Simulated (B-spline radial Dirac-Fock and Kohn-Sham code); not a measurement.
## Ra³⁵⁺: scattering cross sections and density moments

System: Ra³⁵⁺, configuration [Kr] 4d10 4f7.

The computed values come from an atomic code on a B-spline grid: configuration-average Dirac-Fock orbitals.

- Sum of ⟨r⟩: 11.93 bohr
- Sum of ⟨r²⟩: 3.990 bohr²
- Sum of ⟨1/r⟩: 679.96 per bohr
- Langevin diamagnetic susceptibility: -3.16 × 10⁻⁶ cm³/mol
- Lamb shielding (α²/3)Σ⟨1/r⟩: 12070 ppm

Coherent scattering is the Thomson cross section weighted by f₀², without anomalous dispersion; incoherent scattering is Klein-Nishina weighted by S. The Lamb formula is the non-relativistic shielding expression. Electron correlation is left out. A dash stands where the photon energy is too low for the impulse approximation behind that column.

```
hν (keV)  coherent (b)  incoherent (b)  incoherent per electron (b)
       1          1862               –                            –
       5          1713               –                            –
 17.4793         874.1           7.385                        0.139
      20         756.9           8.528                        0.161
      30         469.5           12.23                        0.231
      50         236.2           16.50                        0.311
     200         24.07           18.85                        0.356
    1000         1.187           10.99                        0.207
```

Incoherent scattering overtakes coherent scattering between 200 and 1000 keV.
